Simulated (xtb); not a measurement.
Intended: C$_{2}$F$_{3}$ (SMILES F[C]=C(F)F), doublet, geometry from GFN2-xTB, atoms displaced at random by about 0.06 Å a coordinate, GFN2-xTB run with xtb.

Here is a job for xtb.
```
$ xtb mol.xyz --gfn 2 --chrg 0 --uhf 1 --opt --alpb benzee --json

# file mol.xyz
5

C     -0.04617566     0.24835190     0.95618239
C     -0.01506558     0.12640628    -0.29265861
F     -0.12053677    -0.77095141     1.69360396
F      0.09430239     1.35322800    -1.10302676
F     -0.03441825    -0.90792159    -1.24327372
```

The log (banner, timings and long lists left out):

```
   ID    Z sym.   atoms
    1    6 C      1, 2
    2    9 F      3-5

           -------------------------------------------------
          |                Calculation Setup                |
           -------------------------------------------------

########################################################################
[ERROR] Program stopped due to fatal error
-2- Could not setup defaults
-1- solv_model_loadInternalParam: solvent: 'benzee' is not parametrized
########################################################################
```

Task: What went wrong, and how is it mended?

Result: The solvent name is misspelt. The program stops before any SCF cycle: `-1- solv_model_loadInternalParam: solvent: 'benzee' is not parametrized`. Mend: a solvent from the ALPB list, or none as in the mended run.
```diff
-$ xtb mol.xyz --gfn 2 --chrg 0 --uhf 1 --opt --alpb benzee --json
+$ xtb mol.xyz --gfn 2 --chrg 0 --uhf 1 --opt --json
```
The mended run converges to -18.33127 Eh.
